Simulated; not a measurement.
Results of a calculation; reference values are marked as such.
Kinetic energies: the exact non-interacting value of the Kohn-Sham orbitals and orbital-free approximations, as 100 (|E| - |E exact|)/|E exact|, negative where the magnitude is too small. Species: B+ [He] 2s2; Mg [Ne] 3s2; Rh4+ [Kr] 4d5; S+ [Ne] 3s2 3p3; Be2+ [He]. Code: a radial shooting solver on a logarithmic mesh with Libxc functionals. Model: non-relativistic Kohn-Sham, r2SCAN, spin-polarised, spherical densities, point nucleus; meta-GGA in the generalised Kohn-Sham scheme. Every spin shell is full or empty, so the densities are truly spherical. Functionals are evaluated on that one density, not self-consistently.

functional            B+       Mg     Rh4+       S+     Be2+
exact (hartree)  24.2406  199.691  4682.47  397.245  13.6193
Thomas-Fermi      -10.23    -7.88    -5.44    -7.23    -9.31
TF + vW           +81.76   +58.42   +37.68   +53.63   +90.69
TF + vW/9          -0.01    -0.51    -0.65    -0.47    +1.81
LC94               -0.03    +0.12    +0.10    +0.22    +1.38
APBEK              -0.02    +0.26    +0.16    +0.35    +1.26
revAPBEK           +0.79    +0.68    +0.35    +0.71    +2.14
Perdew 92          +0.01    -0.50    -0.64    -0.45    +1.83
Thakkar            +0.19    +0.01    -0.50    +0.01    +1.62
LKT               +53.16   +34.19   +20.08   +30.77   +61.30
PG1               +45.84   +27.95   +15.82   +24.94   +53.84
DePristo-Kress     -1.46    -0.08    -0.05    +0.11    +1.85
Ernzerhof          +2.06    +0.25    -0.35    +0.17    +5.48

Timing: 5 timed runs behind this took 0.12 to 0.27 s of wall time each (median 0.2 s), on one thread (processor not recorded).
